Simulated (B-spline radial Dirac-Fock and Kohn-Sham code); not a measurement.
**Characteristic X-ray lines: U**

System: neutral uranium in the configuration [Rn] 5f3 6d2 7s1 (not the ground configuration).

Model: multi-electron Dirac-Fock with separately optimised hole states, Breit and Lamb-shift corrections added in first order. Program: a radial B-spline solver. A line energy is the difference of two single-hole energies; the list is a selection of electric-dipole transitions between resolved j subshells. The model has no electron correlation.

```tsv
line	energy (eV)	wavelength (Å)
K-N3	114540.7	0.10824
K-N2	114309.6	0.10846
K-M3	111282.1	0.11141
K-M2	110403.1	0.11230
K-L3	98425.3	0.12597
K-L2	94643.5	0.13100
L1-O3	21557.1	0.57514
L2-O4	20842.3	0.59487
L1-N3	20712.7	0.59859
L1-N2	20481.6	0.60534
L2-N4	20163.2	0.61490
L2-N1	19499.6	0.63583
L1-M3	17454.1	0.71035
L2-M4	17218.6	0.72006
L3-O5	17068.6	0.72639
L3-O1	16839.2	0.73628
L1-M2	16575.1	0.74802
L3-N5	16423.9	0.75490
L3-N4	16381.4	0.75686
L3-N1	15717.8	0.78881
```

Values without a named source are computed, but for edge energies of neutral atoms, which are taken from tables.
